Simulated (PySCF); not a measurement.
C5H16BNSi2.
Numbering: `[SiH3:1][N:2]([SiH3:3])[C@@H:4]1[CH2:5][BH:6][CH2:7][CH2:8][CH2:9]1` (hydrogens: H10, H11, H12 on Si1; H13, H14, H15 on Si3; H16 on C4; H17, H18 on C5; H19 on B6; H20, H21 on C7; H22, H23 on C8; H24, H25 on C9)

Computed, not measured: PBE0-D3(BJ)/def2-SVP geometry optimisation, gas phase (PySCF).

Problem. List the bond lengths, angles and torsions at this level.

Solution. 
```csv
bond,length (bohr)
"Si1–N2, N2–Si3",3.297
N2–C4,2.788
C4–C5,2.889
C5–B6,2.955
B6–C7,2.954
C7–C8,2.889
C8–C9,2.883
C4–C9,2.889
Si1–H10 and 5 like bonds,2.827
C4–H16,2.095
C5–H17,2.083
C5–H18,2.105
B6–H19,2.294
C7–H20,2.106
C7–H21,2.084
C8–H22,2.088
C8–H23,2.083
C9–H24,2.082
C9–H25,2.093
```

Bonds in one row agree within 0.02 bohr and their mean is given. A selection of angles:
```csv
angle,degrees
N2–Si1–H10,108.9
N2–Si1–H11,110.9
H10–Si1–H11,109.6
H11–Si1–H12,106.7
Si1–N2–Si3,124.1
Si1–N2–C4,115.1
Si3–N2–C4,120.8
N2–Si3–H14,113.8
N2–Si3–H15,107.8
N2–C4–C5,112.6
N2–C4–C9,112.3
N2–C4–H16,106.9
C5–C4–C9,111.8
C5–C4–H16,106.9
C9–C4–H16,105.8
C4–C5–B6,115.9
C4–C5–H17,111.6
C4–C5–H18,109.0
B6–C5–H17,113.9
B6–C5–H18,101.1
H17–C5–H18,103.9
C5–B6–C7,119.5
C5–B6–H19,119.8
C7–B6–H19,120.2
B6–C7–C8,115.3
B6–C7–H20,101.3
B6–C7–H21,112.8
C8–C7–H20,110.0
C8–C7–H21,112.6
H20–C7–H21,103.6
C7–C8–C9,112.5
C7–C8–H22,109.2
C7–C8–H23,111.2
C9–C8–H22,108.4
C9–C8–H23,109.7
H22–C8–H23,105.7
C8–C9–H24,110.5
C8–C9–H25,109.5
C4–C9–C8,112.4
C4–C9–H24,108.7
C4–C9–H25,109.2
H24–C9–H25,106.4
```

Dihedral angles: Si1–N2–C4–C5 -107° (anticlinal); N2–C4–C5–B6 -166° (antiperiplanar); C4–C5–B6–C7 20° (synperiplanar); C5–B6–C7–C8 -20° (synperiplanar); B6–C7–C8–C9 39° (synclinal); C7–C8–C9–C4 -60° (synclinal); N2–C4–C9–C8 -173° (antiperiplanar).

N2 (nitrogen bridging silicon atoms) is planar (angles 124.1°, 120.8° and 115.1°, sum 359.9°, 0.03 Å off the plane of its three neighbours). Of the pairs four or more bonds apart, Si3···H25 is among the closest relative to their van der Waals radii: 2.86 Å, 87 % of the sum of Bondi's values. All 4 C–C bonds measure 1.525 to 1.529 Å. The 6-membered ring C4–C5–B6–C7–C8–C9 has internal angles of 111.8° to 119.5°; it is puckered, 0.20 Å rms from its mean plane, widest ring torsion 60°. B6 (three-coordinate boron) is planar (angles 120.2°, 119.8° and 119.5°, sum 359.6°, 0.06 Å off the plane of its three neighbours). Si1 (SiH3 silicon) is tetrahedral (angles from 106.7° to 111.4°).

Point group: C1 (no symmetry element, even within 0.4 Å). PBE0-D3(BJ)/def2-SVP frequencies: not computed here. One conformer, not necessarily the lowest.

Timing: the PBE0-D3(BJ)/def2-SVP geometry optimisation behind this (25 atoms in its input) took 3.4 min (wall time) on one thread of Arm Neoverse V1, with a peak memory of 1.1 GiB. The host was shared with other jobs, which can slow a run.
